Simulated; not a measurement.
The input (input.yaml):

```yaml
crystal:
  periodic: [false, false, false]
  atoms:
    - { symbol: B, position_ang: [-0.382, 0.2651, -0.7359] }
    - { symbol: F, position_ang: [0.9197, -0.7442, -1.0737] }
    - { symbol: F, position_ang: [-1.489, -0.3421, -1.0844] }
    - { symbol: F, position_ang: [-0.108, 1.4714, -1.1672] }
    - { symbol: H, position_ang: [0.9498, -0.7282, 0.1345] }
    - { symbol: "N", position_ang: [0.1332, -0.0626, 0.9581] }
    - { symbol: H, position_ang: [-0.5247, -0.5892, 1.5094] }
    - { symbol: H, position_ang: [0.501, 0.7299, 1.4593] }
basis:
  gaussian: { orbitals: def2-SVP }
hamiltonian:
  xc: b3lyp
  dispersion: d4
relax:
  f_tol: 0.15
  max_steps: 25
  restrain:
    - { distance: [0, 5], at: 2.85, k: 30.0 }
    - { distance: [4, 1], at: 2.18, k: 30.0 }
    - { distance: [0, 1], at: 1.41, k: 30.0 }
    - { distance: [4, 5], at: 1.02, k: 30.0 }
```

Command:

```bash
$ dft run input.yaml --threads 2 --pin off --max-ram 3072MiB --backend cpu --events-out ev --progress --plain --runs-dir out
```

Hardware: 2 threads of Arm Neoverse V1 (shared host).

Roughly how long does this run take, and how much memory?

13 s, with a peak of 0.16 GiB, for 7 ionic steps.
